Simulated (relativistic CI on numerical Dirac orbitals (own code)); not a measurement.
# Calculated levels, Ac LXVII

Calculated at this level of theory: Dirac-Coulomb-Breit CI, separate exchange-only KLI orbitals for each configuration, a model potential for QED, unscaled Slater integrals (own radial code, finite nucleus).

Configuration list (outside the closed core [Ne]): 3s2 3p6 3d5, 3s2 3p5 3d6, 3s2 3p4 3d7, 3s 3p6 3d6, 3p6 3d7, 3s 3p5 3d7, 3s2 3p6 3d4 4s, 3s2 3p6 3d4 4p, 3s2 3p4 3d6 4s, 3s2 3p5 3d5 4s, 3s2 3p6 3d4 4f, 3s2 3p6 3d3 4s2, 3s 3p6 3d5 4s. Levels of other configurations are missing.

The lowest level is 3s2 3p6 3d5 2D_5/2, with 28 % of that term; Hund's rules for 3s2 3p6 3d5 give 6S with J = 5/2, of which the calculation keeps J, while another term leads.

```tsv
No.	Configuration	Term	J	E (eV)	%	Lifetime (s)
1	3s2 3p6 3d5	2D	5/2	0.000	28	
2	3s2 3p6 3d5	6S	5/2	154.524	30	1.78e-08
3	3s2 3p6 3d5	4G	7/2	168.410	30	4.18e-08
4	3s2 3p6 3d5	2H	11/2	169.194	47	
5	3s2 3p6 3d5	4D	3/2	171.539	36	1.94e-08
6	3s2 3p6 3d5	2G	9/2	177.540	37	7.76e-05
7	3s2 3p6 3d5	2D	5/2	183.158	40	2.06e-06
8	3s2 3p6 3d5	2F	7/2	188.451	39	6.26e-07
9	3s2 3p6 3d5	2S	1/2	190.158	36	1.17e-05
10	3s2 3p6 3d5	2D	3/2	213.454	67	3.82e-07
11	3s2 3p6 3d5	6S	5/2	321.257	39	9.58e-09
12	3s2 3p6 3d5	4G	11/2	332.405	51	2.47e-08
13	3s2 3p6 3d5	4D	7/2	332.851	52	1.65e-08
14	3s2 3p6 3d5	4G	9/2	335.250	65	2.47e-08
15	3s2 3p6 3d5	2I	13/2	338.125	100	1.31e-07
16	3s2 3p6 3d5	4D	1/2	343.291	79	1.31e-08
17	3s2 3p6 3d5	4P	3/2	344.159	54	1.05e-08
18	3s2 3p6 3d5	2F	5/2	345.219	42	1.82e-08
19	3s2 3p6 3d5	2H	9/2	351.404	53	1.70e-08
20	3s2 3p6 3d5	2G	7/2	354.684	61	5.15e-08
21	3s2 3p6 3d5	2D	3/2	357.701	81	4.01e-08
22	3s2 3p6 3d5	4F	5/2	358.282	66	1.50e-08
23	3s2 3p6 3d5	2G	7/2	366.182	49	3.21e-08
24	3s2 3p6 3d5	4P	1/2	366.656	50	2.20e-08
25	3s2 3p6 3d5	2G	9/2	377.891	81	5.79e-08
26	3s2 3p6 3d5	2P	3/2	398.199	74	5.71e-08
27	3s2 3p6 3d5	2D	5/2	404.110	83	3.84e-08
28	3s2 3p6 3d5	4P	5/2	501.771	32	6.90e-09
29	3s2 3p6 3d5	2F	7/2	513.790	28	9.90e-09
30	3s2 3p6 3d5	2H	11/2	514.740	53	1.32e-08
31	3s2 3p6 3d5	4D	3/2	517.874	33	7.98e-09
32	3s2 3p6 3d5	2G	9/2	524.275	48	1.39e-08
33	3s2 3p6 3d5	2D	5/2	530.459	55	1.31e-08
34	3s2 3p6 3d5	2G	7/2	535.192	47	1.38e-08
35	3s2 3p6 3d5	2S	1/2	543.116	40	1.37e-08
36	3p5 3d6(3F)	4G°	11/2	561.256	44	2.71e-11
37	3s2 3p6 3d5	2D	3/2	564.805	73	1.17e-08
38	3p5 3d6(1D)	2D°	5/2	571.808	32	2.32e-11
39	3p5 3d6(3F)	4F°	9/2	574.011	39	2.59e-11
40	3p5 3d6(3P)	4D°	7/2	579.296	39	2.93e-12
41	3p5 3d6(1D)	2P°	1/2	587.190	42	2.66e-11
42	3p5 3d6(3F)	4D°	7/2	606.373	30	8.14e-13
43	3p5 3d6(1S)	2P°	3/2	614.641	37	1.48e-11
44	3p5 3d6(3F)	2D°	5/2	632.303	27	2.52e-13
45	3p5 3d6(1S)	2P°	3/2	633.608	26	2.85e-13
46	3s2 3p6 3d5	2D	5/2	692.710	34	6.28e-09
47	3p5 3d6(5D)	6F°	11/2	723.832	46	2.00e-11
48	3p5 3d6(5D)	6F°	9/2	725.272	41	1.37e-11
49	3p5 3d6(3G)	4H°	13/2	729.287	69	1.16e-11
50	3p5 3d6(3P)	4P°	5/2	735.769	24	6.25e-12
51	3p5 3d6(3F)	2D°	3/2	736.282	29	6.92e-12
52	3p5 3d6(3F)	4F°	7/2	736.576	34	2.10e-12
53	3p5 3d6(3H)	4I°	15/2	739.139	66	4.71e-11
54	3p5 3d6(5D)	6D°	9/2	739.596	22	1.95e-12
55	3p5 3d6(3G)	2F°	7/2	742.099	36	3.91e-12
56	3p5 3d6(3P)	4P°	1/2	747.221	33	1.04e-11
57	3p5 3d6(3H)	2I°	13/2	749.566	46	2.07e-12
58	3p5 3d6(3G)	4G°	11/2	750.825	39	1.73e-12
59	3p5 3d6(1F)	2G°	9/2	751.235	31	4.76e-12
60	3p5 3d6(3F)	4D°	3/2	752.220	25	2.67e-12
61	3p5 3d6(3P)	4D°	7/2	756.101	31	9.40e-12
62	3p5 3d6(3P)	4D°	5/2	762.192	21	8.36e-13
63	3p5 3d6(3F)	4G°	9/2	767.805	36	3.85e-12
64	3p5 3d6(5D)	4D°	5/2	768.825	39	9.28e-13
65	3p5 3d6(1S)	2P°	3/2	769.843	30	1.67e-12
66	3p5 3d6(1G)	2H°	11/2	776.980	57	2.56e-11
67	3p5 3d6(1F)	2F°	7/2	777.429	39	1.25e-12
68	3p5 3d6(1F)	2F°	5/2	779.317	27	6.50e-13
69	3s2 3p5 3d6	4D°	7/2	780.321	23	6.79e-13
70	3p5 3d6(3P)	2D°	3/2	782.220	40	9.34e-13
```

Energies count from the lowest computed level; ° marks odd parity; lifetimes are radiative, by E1, M1, E2, M2 decay to levels of this space only; some are left blank where a channel outside the calculation adds to the decay or the decay crosses a small, uncertain gap. Percentages are summed over parent terms; the parents shown are those of the largest component, closed shells are left out there.

The mean weight of the leading LS term, summed over parents, in these 70 levels is 44 %, and that of the leading jj configuration (from the same eigenvectors) 99 %, so jj coupling describes them better and the LS labels are nominal.

At this charge energies of transitions that change n are usually good to better than 1 %, and those within a shell (Δn = 0) to a few per cent.

LS names give the leading component of a level, which can be under half, so a name can repeat, a term be missing and a line seem to break the LS rules.

Timing: the run behind this took 2 s of wall time on one thread (processor not recorded).
